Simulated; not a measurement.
All-electron atom: Tl II in [Hg].

All-electron calculation, scalar-relativistic Kohn-Sham, PBEsol, spin-polarised, spherical densities, point nucleus. Program: a radial shooting solver on a logarithmic mesh with Libxc functionals.

Energy parts (eV):
total: -550766.09
kinetic: 620520.42
electron-nucleus: -1373354.72
Hartree: 212209.34
exchange-correlation: -10141.13

Orbitals (lengths in bohr, moments of r in powers of bohr; r(90%) holds 90 % of the orbital's charge):
orbital  occ.  eigenvalue (eV)      <r>       <r^4>  r(90%)      <r^2>
1s          2        -85616.43  0.01631   3.754e-07  0.0299  0.0003687
2s          2        -15250.04  0.06875  0.00005448   0.107   0.005604
2p          6        -13116.57  0.06236  0.00004490   0.102   0.004756
3s          2        -3645.432   0.1776    0.001960   0.260    0.03608
3p          6        -3031.569   0.1793    0.002178   0.268    0.03729
3d         10        -2395.990   0.1625    0.001672   0.252    0.03089
4s          2        -818.9461   0.3917     0.04319   0.561     0.1731
4p          6        -617.7585   0.4177     0.05800   0.605     0.1983
4d         10        -382.1588   0.4399     0.07873   0.655     0.2234
5s          2        -138.3547   0.8767       1.073    1.25     0.8617
4f         14        -121.3867   0.4677      0.1374   0.745     0.2629
5p          6         -83.4119    1.007       1.974    1.46      1.147
5d         10         -22.7825    1.383       9.034    2.12      2.244
6s          2         -16.3774    2.378       63.29    3.48      6.395

The highest occupied level is 6s at -16.377 eV. Summed over all electrons, <r^2> = 51.93 bohr^2, which gives a Langevin (diamagnetic) susceptibility term of -41.1 x 10^-6 cm^3/mol.

Time and hardware: the calculation behind this took 0.4 s of wall time on one thread (processor not recorded).
